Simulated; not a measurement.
Question: The mean radii <r> (bohr) of the occupied orbitals of an atom or ion are listed with their occupations. All-electron calculation, scalar-relativistic Kohn-Sham, LDA (Slater exchange, Perdew-Wang correlation), spin-polarised, spherical densities, finite nucleus; Fermi nuclear charge, rms radius of each element as measured or else 0.836 A^(1/3) + 0.57 fm. Program: a radial shooting solver on a logarithmic mesh with Libxc functionals.

orbital  occ.      <r>
1s down     1  0.01088
1s up       1  0.01088
2s up       1  0.04561
2s down     1  0.04561
2p up       3  0.04466
2p down     3  0.04466
3s up       1   0.1184
3s down     1   0.1184
3p up       3   0.1263
3p down     3   0.1263
3d up       5   0.1160
3d down     5   0.1160
4s up       1   0.2532
4s down     1   0.2532
4p up       3   0.2798
4p down     3   0.2798
4d up       5   0.2888
4d down     5   0.2888
4f up       7   0.2763
4f down     7   0.2763
5s up       1   0.5056
5s down     1   0.5056
5p up       3   0.5792
5p down     3   0.5792
5d up       5   0.6616
5d down     5   0.6614
6s up       1    1.083
6s down     1    1.079
6p up       3    1.383
6p down     3    1.372
5f up       7   0.8671
5f down     7   0.8616
6d up       5    2.461
6d down     1    2.661

Name the element and its charge. Open shells, if any, are filled with parallel spins first.

Answer: Z = 106, seaborgium, charge 0: Sg in [Rn] 5f14 6d6. The 1s radius gives Z: for a bare nucleus <r> = (2 gamma + 1)/(2Z) with gamma = sqrt(1 - (Z/c)^2), 0.0107 bohr for Z = 106, and screening makes it slightly larger (0.01088 here). The occupations add up to 106, and the charge is Z minus that.

Cost: the calculation behind this took 0.41 s of wall time on one thread (processor not recorded).
